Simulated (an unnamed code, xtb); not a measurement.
# Ligand exchange: C3H6S + C2H10Si2 → C2H6SSi + C3H10Si

Species: C3H6S ((methylthio)ethene) `C=CSC`, singlet; C2H10Si2 `CC[SiH2][SiH3]`, singlet; C2H6SSi `C=CS[SiH3]`, singlet; C3H10Si `CC[SiH2]C`, singlet. The partners trade CH3 for SiH3: S–CH3 and Si–SiH3 bonds give way to S–SiH3 and Si–CH3.

Shapes, held fixed at every level: PBE0-D4/def2-TZVP. Flexible molecules stand in one conformer, not always the lowest. Programs: unnamed code, xtb 6.7.1. The zero-point and thermal change to 298 K, harmonic and unscaled (PBE0-D4/def2-TZVP), is -0.3 kJ/mol.

```
               level                    kind  ΔH(298 K) (kJ/mol)  less CCSD(T)/CBS estimate core time (sum over the molecules)
            GFN0-xTB          semi-empirical              -171.0                      -72.5                                  –
r2SCAN-D4/def2-TZVPP                meta-GGA               -93.8                       +4.7                               58 s
 B3LYP-D4/def2-TZVPP           global hybrid               -93.3                       +5.2                               67 s
  PBE0-D4/def2-TZVPP           global hybrid               -88.3                      +10.2                               42 s
  wB97X-V/def2-TZVPP  range-separated hybrid               -93.8                       +4.7                               97 s
        MP2/def2-SVP     perturbation theory               -99.4                       -0.9                                  –
    CCSD(T)/def2-SVP   coupled cluster or CI               -90.7                       +7.8                               46 s
CCSD(T)/CBS estimate   coupled cluster or CI               -98.5                        0.0                             29 min
```

The highest level, CCSD(T)/CBS estimate, gives ΔH(298 K) = -98.5 kJ/mol; the levels span -171.0 to -88.3. GFN0-xTB strays far from the other rows. The column of differences is taken from that level and isn't an error. No measured value is set beside it here. The CBS estimate extrapolates MP2 from def2-TZVPP and def2-QZVPP and adds CCSD(T) − MP2 in the triple-zeta set, cores frozen. Core time is wall time times threads, on shared x86 and Arm servers, and rough.

Timing, on various Arm Neoverse and Intel Xeon processors (where recorded), for example: CCSD(T)/def2-SVP single point in the unnamed code (4 runs, 10 to 14 atoms), 2.6 to 4.4 s each on 2 to 4 threads; B3LYP-D4/def2-TZVPP single point in the unnamed code (4 runs, 10 to 14 atoms), 3.2 to 7 s each on 2 to 4 threads; PBE0-D4/def2-TZVP vibrational analysis in the unnamed code (4 runs, 10 to 14 atoms), 1.9 to 3.6 min each on 2 to 4 threads. Each time covers all that its run computed. Some hosts were shared, so the times are rough. The unnamed code was a development build.
